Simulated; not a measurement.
All-electron atom: Pd I in [Kr] 4d10 (the NIST ground configuration). All-electron calculation, scalar-relativistic Kohn-Sham, PBE, spin-unpolarised, spherical densities, finite nucleus; Fermi nuclear charge, rms radius 4.5318 fm. Program: a radial shooting solver on a logarithmic mesh with Libxc functionals.

Normalised radial functions P(r) = r R(r), r in bohr:

```
   r/bohr * 3d (the largest magnitude, 1.69, reaches the edge; | marks zero)
 0.003566 *
 0.004756 *
 0.006394 *
 0.008597 *
  0.01156 *
  0.01554 *
  0.02089 |*
  0.02809 |*
  0.03776 |  *
  0.05077 |    *
  0.06772 |         *
  0.09105 |                 *
   0.1224 |                           *
   0.1646 |                                        *
   0.2213 |                                                   *
   0.2975 |                                                      *
      0.4 |                                               *
   0.5377 |                               *
    0.723 |               *
   0.9643 |     *
    1.296 |*
    1.743 *
    2.343 *
    3.151 *
    4.236 *
    5.695 *
    7.657 *
    10.29 *
```

3d: eigenvalue -325.51 eV, 0 radial nodes, <r> = 0.358 bohr, 90 % of the charge inside 0.567 bohr.

Timing: the calculation behind this needed 0.12 s (wall time) on one thread (processor not recorded).
